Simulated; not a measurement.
Excited configurations of Po12+: one electron is placed in a higher orbital outside [Xe] 4f14 5d3. The ground configuration is [Xe] 4f14 5d4. Calculated with a radial shooting solver on a logarithmic mesh with Libxc functionals: scalar-relativistic Kohn-Sham, BLYP, spin-polarised, spherical densities, finite nucleus; open shells are filled with parallel spins first (spin-orbit coupling, left out, can overturn this in heavy ions); Fermi nuclear charge, rms radius 5.5628 fm. Excitation = E - E(ground); binding = E(ion) - E, where the ion is the core of charge +13; n* = 13/sqrt(2 binding) in atomic units. These energies are relativistic, and a one-electron ion of charge +13 with no core already has n* below n in this formula (scalar-relativistic equation, point nucleus: 5f 4.999, 6s 5.996, 6p 5.998, 6d 5.999, 6f 5.999, 7p 6.997, 7d 6.999, 7f 6.999). The quantum defect is therefore taken as that value minus n*, so that it holds no relativistic shift of the bare ion.

| outer orbital | excitation (eV) | binding (eV) | quantum defect | eigenvalue (eV) | <r> (bohr) |
|---|---|---|---|---|---|
| 5f | 79.545 | 155.51 | 1.154 | -146.80 | 1.282 |
| 6s | 50.340 | 184.71 | 2.468 | -177.54 | 1.492 |
| 6p | 75.578 | 159.47 | 2.200 | -153.12 | 1.653 |
| 6d | 106.84 | 128.21 | 1.764 | -122.88 | 1.912 |
| 6f | 138.99 | 96.057 | 1.107 | -91.981 | 2.350 |
| 7p | 135.83 | 99.218 | 2.183 | -95.896 | 2.666 |
| 7d | 151.34 | 83.708 | 1.758 | -80.677 | 3.021 |
| 7f | 168.41 | 66.646 | 1.125 | -64.005 | 3.586 |

The Delta-SCF ionisation energy is 235.05 eV (NIST Atomic Spectra Database: 235 eV, theoretical). Self-interaction in the functional shifts the binding energies and quantum defects, so they are the method's values and not measured ones. Open shells are spherical and high-spin; term and fine-structure splittings are not resolved. Spin-orbit splitting is averaged out at the scalar-relativistic level.

Run times: 10 timed runs behind this needed 0.29 to 0.36 s of wall time each (median 0.34 s), on one thread (processor not recorded).
